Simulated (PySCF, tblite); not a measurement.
Isomers of C6H8N2OSi. Calculated harmonic vibrations of the isolated species, GFN2-xTB (tblite), most abundant isotopes, no scaling. Errors from tens to a few hundred cm⁻¹ against measured bands are possible. Modes of hydrogen on silicon can be 10 to 20 % off. One conformer each.

Electronic energies: PBE0-D3(BJ)/def2-SVP at its own geometries (PySCF, gas phase).

```csv
SMILES,"electronic energy, lowest = 0 (kJ/mol)"
N#CC1(C#N)COCC[SiH2]1,91.8
C#C[Si@H](OC)n1ccnc1,0.0
C#C[SiH2]n1cncc1OC,124.9
C#Cc1c(O[SiH3])cnn1C,140.4
C#Cc1cn([SiH2]OC)cn1,37.8
```

Question: How do GFN2-xTB zero-point energies change the relative energies?

Answer: 
```csv
SMILES,ZPE (kJ/mol),of it from modes above 1550 cm⁻¹,electronic (kJ/mol),"with ZPE, lowest = 0 (kJ/mol)",lowest mode (cm⁻¹),rings
C#C[Si@H](OC)n1ccnc1,337.3,157.3,0.0,0.0,18,1
C#Cc1cn([SiH2]OC)cn1,331.0,152.5,37.8,31.6,31,1
N#CC1(C#N)COCC[SiH2]1,334.8,161.5,91.8,89.4,64,1
C#C[SiH2]n1cncc1OC,329.8,161.3,124.9,117.4,29,1
C#Cc1c(O[SiH3])cnn1C,324.2,157.2,140.4,127.3,48,1
```

The zero-point energies span 13.1 kJ/mol, from `C#Cc1c(O[SiH3])cnn1C` to `C#C[Si@H](OC)n1ccnc1`. The order is unchanged.

Question: And how do the electronic energies of GFN2-xTB itself compare?

Answer: `C#C[Si@H](OC)n1ccnc1` 46.3; `C#Cc1cn([SiH2]OC)cn1` 0.0; `N#CC1(C#N)COCC[SiH2]1` 252.2; `C#C[SiH2]n1cncc1OC` 141.3; `C#Cc1c(O[SiH3])cnn1C` 58.9 kJ/mol, lowest = 0. Against the energies above, taken from the same isomer `C#C[Si@H](OC)n1ccnc1`, the largest difference is 127.8 kJ/mol. The two levels were optimised apart and needn't hold the same conformer.

Question: What do entropy and thermal enthalpy add at 298.15 K and 1 bar (rigid rotor, harmonic oscillator, one conformer each)?

Answer: 
```csv
SMILES,point group,symmetry number,S (J/(mol K)),H − H(0) (kJ/mol),ZPE + H − H(0) − TS (kJ/mol)
C#Cc1cn([SiH2]OC)cn1,C1,1,451.0,32.76,229.3
N#CC1(C#N)COCC[SiH2]1,C1,1,419.3,30.34,240.1
C#Cc1c(O[SiH3])cnn1C,Cs,1,444.3,32.64,224.3
```

Not tabulated: `C#C[Si@H](OC)n1ccnc1` (lowest mode only 18 cm⁻¹); `C#C[SiH2]n1cncc1OC` (point group not settled).

Wall-clock times with 18 atoms in the input: PBE0-D3(BJ)/def2-SVP geometry optimisation in PySCF (5 runs), 3.2 to 8.4 min each. They ran on one thread of Arm Neoverse N1 or Intel Xeon at 2.7 GHz. Each time covers all that its run computed. The hosts were shared, so the times are rough.
